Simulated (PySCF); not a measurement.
## Computed structure and properties of [Nd(OCH3)2]+

System: [Nd(OCH3)2]+ (singlet in the valence; each metal's 4f electrons, 3 of them, lie in its core potential, out of spins and levels); start: template (C2v). Method: PySCF 2.14.0, RKS PBE0, Nd lcecp-1-SVP with ECP49, O def2-SVP, C def2-SVP, H def2-SVP; non-relativistic Hamiltonian with scalar-relativistic core potentials where named; density fitting; no spin-orbit coupling.

Input of the relaxation:

```python
mol = gto.M(atom='''
Nd     0.00000     0.00000    -0.35253
O      1.93410     0.00000     0.51297
C      3.22110     0.00000     1.08897
H      3.97240     0.00000     0.29937
H      3.34280     0.89000     1.70637
H      3.34280    -0.89000     1.70637
O     -1.93410     0.00000     0.51297
C     -3.22110     0.00000     1.08897
H     -3.97240     0.00000     0.29937
H     -3.34280    -0.89000     1.70637
H     -3.34280     0.89000     1.70637''',
    basis={'Nd': 'lcecp-1-SVP', 'O': 'def2-SVP', 'C': 'def2-SVP', 'H': 'def2-SVP'},
    ecp={'Nd': 'lcecp-1-SVP'},
    charge=1, spin=0)
mf = dft.RKS(mol, xc='PBE0')
mf.grids.atom_grid = (50, 194)  # f atoms: unpruned, at least (60, 302)
mf = mf.density_fit()  # fitting sets: Nd AutoAux, O def2-universal-JKFIT, C def2-universal-JKFIT, H def2-universal-JKFIT
mf.conv_tol = 1e-08; mf.max_cycle = 55
mf.kernel(dm0)  # dm0: converged density of the start geometry
# quasi-Newton relaxation in Cartesian coordinates to a largest gradient under 0.00045 Eh/bohr, steps kept in the point group
```

Run from Python with OMP_NUM_THREADS=2; the lines above give its settings. Where DIIS fails, smearing, a level shift and second-order steps follow.
It took 86 s on 2 threads of Arm Neoverse V1 (shared host), from the converged density of the start.

Course of the relaxation:

```csv
step,energy above end (eV),largest force component within the symmetry (eV/Å)
0,0.4142,1.665
1,0.2413,0.398
2,0.1914,0.370
3,0.1664,0.512
4,0.1047,0.371
5,0.0556,0.157
6,0.0418,0.323
7,0.0307,0.204
8,0.0192,0.200
9,0.0086,0.187
10,0.0011,0.076
11,0.0003,0.043
12,0.0000,0.033
13,0.0000,0.014
```

Relaxed geometry (C2v):

```xyz
11

Nd    0.0000    0.0000   -1.0442
O     1.6255    0.0000    0.1363
C     2.5771    0.0000    1.1702
H     3.5946    0.0000    0.7482
H     2.4579    0.8939    1.8026
H     2.4579   -0.8939    1.8026
O    -1.6255    0.0000    0.1363
C    -2.5771    0.0000    1.1702
H    -3.5946    0.0000    0.7482
H    -2.4579   -0.8939    1.8026
H    -2.4579    0.8939    1.8026
```

```
      contact      Å
Nd1–O2 (OCH3)  2.009
Nd1–O7 (OCH3)  2.009
```

On the finer grid (75, 302):

```yaml
HOMO: -11.95 eV
LUMO: -6.40 eV
Dipole_about_the_centre_of_mass: 3.24 D
Set_of_Mulliken_populations_of_Nd1_outside_the_core_potential: s 2.09, p 6.10, d 1.32, f 0.10
D3_BJ_dispersion_energy_not_in_the_energies: -0.161 eV
```

```
atom  Mulliken (e)  Löwdin (e)  spin (e)
 Nd1          1.39        1.14      0.00
  O2         -0.53       -0.26      0.00
  C3          0.12        0.08      0.00
  H4          0.07        0.04      0.00
  H5          0.07        0.04      0.00
  H6          0.07        0.04      0.00
  O7         -0.53       -0.26      0.00
  C8          0.12        0.08      0.00
  H9          0.07        0.04      0.00
 H10          0.07        0.04      0.00
 H11          0.07        0.04      0.00
```

The 4f levels lie in the core potential and are missing. Their spin isn't counted.

On the grid (50, 194), as all that follows. Harmonic modes: 2 unstable but soft, so probably a saddle point, though modes this soft are near the noise (counted below −25 cm⁻¹); lowest -35 cm⁻¹ (negative: unstable), highest 3152 cm⁻¹, zero-point energy 2.252 eV.

Taking off one OCH3 (charge -1, singlet; the rest: singlet) in vacuum, both parts rigid, costs 15.96 eV; the small basis without counterpoise inflates it. Most of it is the attraction of opposite charges; other ways to part are cheaper, and one spin state was tried for the rest.

Rigid scan of OCH3 along the line from its metal:

```csv
distance to O2 (Å),energy (eV)
1.71,1.754
1.81,0.668
1.91,0.143
2.01,0.000
2.11,0.111
2.21,0.386
2.41,1.192
2.71,2.558
3.11,4.125
3.61,5.445
```

One start shape was tried, so this needn't be the lowest isomer.

An lcecp potential fixes the number of 4f electrons, so in runs with it no electron can move into or out of that shell.
